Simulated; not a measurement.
Reactions of C$_{7}$H$_{12}$O$_{2}$ (`CC(C)(C)C(=O)CC=O`).

Program: an electronic-structure code. Geometries: PBE0-D4/def2-TZVP. ΔE: electronic, gas phase. CBS: MP2 limit from def2 TZ/QZ plus the TZ coupled-cluster correction, frozen cores. This one scheme is used for every species, atoms too. For atomizations the MP2-based limit and the directly extrapolated one differ by several kJ/mol either way, and by 10 to 25 for some Ge, Se and Sn compounds, so smaller differences from it don't rank the levels. DFT in def2-TZVPP. No spin–orbit coupling; open shells (•) take unrestricted orbitals. Spin–orbit coupling would lower the free atoms: a little for C, O. One conformer a species, not always the lowest.

| reaction | B2PLYP (kcal/mol) | CCSD(T)/CBS(def2) (kcal/mol) |
| --- | --- | --- |
| `CC(C)(C)C(=O)CC=O` → `CCC(C(C)=O)C(C)=O` | -7.2 | -6.2 |
| `CC(C)(C)C(=O)CC=O` + H₂ → `O=CCC=O` + `CC(C)C` | -8.0 | -4.0 |
| `CC(C)(C)C(=O)CC=O` + `CCC` → `CC(C)C(=O)C(C)(C)C` + `CC=O` | -1.2 | -2.4 |
| `CC(C)(C)C(=O)CC=O` → 7 C• + 12 H• + 2 O• | 2100.9 | 2119.8 |
| `CC(C)(C)C(=O)CC=O` + `C=CNCC` → `C=CN(CC)C(C)(C)C` + `O=CCC=O` | 14.9 | 13.5 |
| `CC(C)(C)C(=O)CC=O` → `CCC(=O)/C=C(\O)CC` | -12.8 | -9.5 |
| `CC(C)(C)C(=O)CC=O` + `N[Si](F)(F)F` → `CC(C)(C)N[Si](F)(F)F` + `O=CCC=O` | 12.5 | 13.4 |
| `CC(C)(C)C(=O)CC=O` + NH₃ → `CC(C)(C)C(N)=O` + `CC=O` | -12.9 | -9.8 |
| `CC(C)(C)C(=O)CC=O` + `CC(C)C=O` → `CC(C)C(=O)CC(=O)C(C)(C)C` + `C=O` | 2.5 | 0.7 |
| `CC(C)(C)C(=O)CC=O` + `FC(F)F` → `O=CCC(=O)C(F)(F)F` + `CC(C)C` | 7.3 | 9.1 |

Largest T1 diagnostic: 0.016, for `O=CCC=O`.

Wall-clock times of runs on species here (2 to 30 atoms): PBE0-D4/def2-TZVPP single point (20 runs), 0.05 to 16 s each on 2 to 11 threads, plus one NVIDIA H100 GPU for 10 of the runs; PBE0-D4/def2-TZVP vibrational analysis (11 runs), 0.15 s to 5.7 min each on 2 to 4 threads, plus one NVIDIA H100 GPU for one of the runs. They ran on various AMD EPYC, Arm Neoverse and Intel Xeon processors (where recorded). Some hosts and some GPUs were shared with other jobs. The program was a development build.
